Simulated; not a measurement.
C₂H₃BClNO₂, SMILES `BOC(Cl)OC#N`. Total charge 0; spin multiplicity 1.

```json
{"atom": "B1", "x (Å)": "0.0694", "y (Å)": "-1.1170", "z (Å)": "1.7438"}
{"atom": "O2", "x (Å)": "0.1430", "y (Å)": "-1.1092", "z (Å)": "0.3858"}
{"atom": "C3", "x (Å)": "-0.2807", "y (Å)": "-0.0390", "z (Å)": "-0.3394"}
{"atom": "Cl4", "x (Å)": "-1.6489", "y (Å)": "-0.4806", "z (Å)": "-1.3663"}
{"atom": "O5", "x (Å)": "0.8371", "y (Å)": "0.3257", "z (Å)": "-1.1451"}
{"atom": "C6", "x (Å)": "0.7191", "y (Å)": "1.4371", "z (Å)": "-1.7855"}
{"atom": "N7", "x (Å)": "0.6570", "y (Å)": "2.4325", "z (Å)": "-2.3635"}
{"atom": "H8", "x (Å)": "0.4600", "y (Å)": "-2.1017", "z (Å)": "2.2840"}
{"atom": "H9", "x (Å)": "-0.3717", "y (Å)": "-0.1595", "z (Å)": "2.3113"}
{"atom": "H10", "x (Å)": "-0.5843", "y (Å)": "0.8117", "z (Å)": "0.2750"}
```

Q: List the harmonic frequencies (cm⁻¹, unscaled) at PBE0-D4/def2-TZVP. (An estimate is asked.)

A: Computed: 48, 63, 146, 310, 324, 365, 457, 503, 530, 619, 815, 974, 1003, 1046, 1115, 1169, 1238, 1317, 1356, 1374, 2399, 2588, 2717, 3102.

Q: Is this a minimum?

A: Yes, all 24 modes are real.

Q: Give the ideal-gas thermochemistry at 298.15 K and 1 bar (rigid rotor, harmonic oscillator; point group C1, symmetry number 1).

A: Zero-point energy 153.0 kJ/mol; H(298) − E = 174.8 kJ/mol; entropy 365.7 J/(mol·K), of which translation 168.5, rotation 118.4, vibration 78.8; G(298) − E = 65.8 kJ/mol. Modes under 100 cm⁻¹ are hindered rotations or soft bends, so the harmonic entropy is rough.

Q: And at 400, 500, 600, 800 and 1000 K?

A: 
| T (K) | H − E (kJ/mol) | S (J/mol/K) | G − E (kJ/mol) |
| --- | --- | --- | --- |
| 400 | 187.1 | 400.8 | 26.7 |
| 500 | 200.9 | 431.7 | -14.9 |
| 600 | 216.2 | 459.6 | -59.5 |
| 800 | 250.2 | 508.3 | -156.4 |
| 1000 | 287.3 | 549.6 | -262.3 |

Wall-clock times of runs on this molecule (10 atoms): PBE0-D4/def2-TZVP relaxation, 47 s; PBE0-D4/def2-TZVP vibrational analysis, 3.5 min. They ran on 4 threads of Arm Neoverse V2. The hosts were shared with other jobs. The program was a development build.
